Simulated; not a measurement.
Reactions of CH5GaS, SMILES `[CH3][GaH][SH]`.

Calculated with an electronic-structure code (gas phase, PBE0-D4/def2-TZVP geometries, no zero-point term in ΔE). CBS: MP2 limit from def2 TZ/QZ plus the TZ coupled-cluster correction, frozen cores. This one scheme is used for every species, atoms too. Open shells (•) are unrestricted, without spin–orbit coupling. Spin–orbit coupling would lower the free atoms: a little for C, Cl, S; clearly for Ga. Bonds to Ga are less sure, by a few kJ/mol each and by 10 to 20 or more in all where they break to atoms, as the def2 sets lack core-valence functions. Scalar relativity is left out up to krypton. Each species was taken in one conformer, which may not be the lowest.

```json
{"reaction": "`[CH3][GaH][SH]` + H–F → `[F][GaH][SH]` + CH₄", "HF/CBS(def2) (kcal/mol)": "-30.4", "CCSD/CBS(def2) (kcal/mol)": "-23.4"}
{"reaction": "`[CH3][GaH][SH]` + `[OH][Ga]([SH])[SH]` → `C[O][Ga]([SH])[SH]` + `[SH][GaH2]`", "HF/CBS(def2) (kcal/mol)": "18.6", "CCSD/CBS(def2) (kcal/mol)": "23.2"}
{"reaction": "`[CH3][GaH][SH]` + `CN[SiH]([SiH3])Cl` → `[CH3][GaH][SiH3]` + `CN[SiH](S)Cl`", "HF/CBS(def2) (kcal/mol)": "6.4", "CCSD/CBS(def2) (kcal/mol)": "5.4"}
{"reaction": "`[CH3][GaH][SH]` → C• + Ga• + 5 H• + S•", "HF/CBS(def2) (kcal/mol)": "444.2", "CCSD/CBS(def2) (kcal/mol)": "591.7"}
{"reaction": "`[CH3][GaH][SH]` + HCl → `[SH][GaH][Cl]` + CH₄", "HF/CBS(def2) (kcal/mol)": "-37.0", "CCSD/CBS(def2) (kcal/mol)": "-31.7"}
{"reaction": "`[CH3][GaH][SH]` + `O[SiH3]` → `[SiH3][O][GaH][SH]` + CH₄", "HF/CBS(def2) (kcal/mol)": "-25.0", "CCSD/CBS(def2) (kcal/mol)": "-21.6"}
{"reaction": "`[CH3][GaH][SH]` + `N=C[SiH3]` → `[CH3][GaH]/[N]=C\\[SiH3]` + H₂S", "HF/CBS(def2) (kcal/mol)": "19.4", "CCSD/CBS(def2) (kcal/mol)": "17.6"}
{"reaction": "`[CH3][GaH][SH]` + Cl• → `[CH3][Ga][SH]`• + HCl", "HF/CBS(def2) (kcal/mol)": "-12.4", "CCSD/CBS(def2) (kcal/mol)": "-19.4"}
{"reaction": "`[CH3][GaH][SH]` + H₂O → `[OH][GaH][SH]` + CH₄", "HF/CBS(def2) (kcal/mol)": "-20.4", "CCSD/CBS(def2) (kcal/mol)": "-16.6"}
{"reaction": "`[CH3][GaH][SH]` + `NCF` → `[CH3][GaH][NH]CF` + H₂S", "HF/CBS(def2) (kcal/mol)": "14.4", "CCSD/CBS(def2) (kcal/mol)": "12.2"}
```

Question: Give the CCSD(T)/CBS values in the same order. (An estimate is asked.)

Answer: Computed: -23.0, 23.4, 5.5, 599.2, -31.4, -21.7, 17.0, -20.7, -16.6, 12.0 kcal/mol.

Largest T1 diagnostic: 0.015, for `[CH3][GaH]/[N]=C\[SiH3]`.

Wall-clock times of runs on species here (2 to 13 atoms): PBE0-D4/def2-TZVP relaxation (22 runs), 0.6 to 55 s each on 2 to 4 threads, plus one NVIDIA H100 GPU for 3 of the runs; PBE0-D4/def2-TZVP vibrational analysis (18 runs), 0.8 s to 6.6 min each on 2 to 4 threads, plus one NVIDIA H100 GPU for one of the runs. They ran on various AMD EPYC, Arm Neoverse and Intel Xeon processors (where recorded). Some hosts and some GPUs were shared, and the program was a development build.
